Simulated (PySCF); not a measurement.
These 4 structures share the formula C5H7F2NOSi. Theory: PBE0-D3(BJ)/def2-SVP geometry optimisation, gas phase in PySCF. Energies are electronic, without zero-point or thermal terms, for one conformer each. No frequencies were run at this level. Point groups hold within 0.08 Å.

Question: Rank from lowest to highest electronic energy at this level (kcal/mol).
A. `[N:1]#[C:2][Si@@H:3]1[CH2:4][C@@H:5]([F:6])[O:7][CH2:8][C@H:9]1[F:10]` with C2–Si3–C4–C5 -159°, Si3–C4–C5–F6 -68°, C4–C5–O7–C8 -70°, C5–O7–C8–C9 72°
B. `[N:1]#[C:2][C@:3]1([CH:4]([F:5])[F:6])[CH2:7][O:8][SiH2:9][CH2:10]1` with C2–C3–C4–F5 -65°, C2–C3–C7–O8 -78°, C3–C7–O8–Si9 -27°, C7–O8–Si9–C10 5°, O8–Si9–C10–C3 18°
C. `[N:1]#[C:2][Si@@H:3]1[CH2:4][C@H:5]([F:6])[O:7][CH2:8][C@@H:9]1[F:10]` with C2–Si3–C4–C5 -75°, Si3–C4–C5–F6 72°, C4–C5–O7–C8 69°, C5–O7–C8–C9 -74°
D. `[N:1]#[C:2][Si@@H:3]1[CH2:4][C@@H:5]([F:6])[O:7][CH2:8][C@@H:9]1[F:10]` with C2–Si3–C4–C5 -161°, Si3–C4–C5–F6 -63°, C4–C5–O7–C8 -70°, C5–O7–C8–C9 65°

Answer: B (0.0), D (15.9), A (16.7), C (17.1).

As drawn, the lowest has two fluorines on one carbon, an Si–O bond and a quaternary carbon, which the highest lacks. Neighbours under 2.5 kcal/mol apart (N#C[Si@@H]1C[C@@H](F)OC[C@@H]1F and N#C[Si@@H]1C[C@@H](F)OC[C@H]1F; N#C[Si@@H]1C[C@@H](F)OC[C@H]1F and N#C[Si@@H]1C[C@H](F)OC[C@@H]1F) can change places with a better method, another conformer or zero-point energy. N#C[Si@@H]1C[C@@H](F)OC[C@@H]1F and N#C[Si@@H]1C[C@@H](F)OC[C@H]1F are stereoisomers, 0.8 kcal/mol apart in the conformers taken.

```
                         SMILES      E (Eh)  E rel (kcal/mol)  dipole (D)  point group       A, B, C (MHz)
      N#C[C@]1(C(F)F)CO[SiH2]C1  -812.75847               0.0        3.44           C1  1674, 943.5, 774.6
N#C[Si@@H]1C[C@@H](F)OC[C@@H]1F  -812.73313              15.9        3.28           C1  1886, 882.6, 701.6
 N#C[Si@@H]1C[C@@H](F)OC[C@H]1F  -812.73187              16.7        3.07           C1  1630, 883.4, 657.3
 N#C[Si@@H]1C[C@H](F)OC[C@@H]1F  -812.73123              17.1        4.88           C1   1356, 1110, 834.1
```

Question: How do the relative energies change in single points at KT2/pcSseg-1 (no added dispersion term) on the same geometries?

Answer: 
```csv
SMILES,PBE0-D3(BJ)/def2-SVP (kcal/mol),KT2/pcSseg-1 (kcal/mol),shift
N#C[C@]1(C(F)F)CO[SiH2]C1,0.0,0.0,0.0
N#C[Si@@H]1C[C@@H](F)OC[C@@H]1F,15.9,12.9,-3.0
N#C[Si@@H]1C[C@@H](F)OC[C@H]1F,16.7,14.1,-2.6
N#C[Si@@H]1C[C@H](F)OC[C@@H]1F,17.1,14.5,-2.6
```

Each column counts from its own lowest isomer. The order is unchanged; the largest shift is 3.0 kcal/mol.

Wall time of the runs with 17 atoms in the input: KT2/pcSseg-1 NMR shielding (4 runs), 36 to 89 s each; PBE0-D3(BJ)/def2-SVP geometry optimisation (4 runs), 87 s to 4 min each. They ran on one thread of various Arm Neoverse and Intel Xeon processors. The times give a sense of scale, and aren't a controlled comparison. The hosts were shared with other jobs.
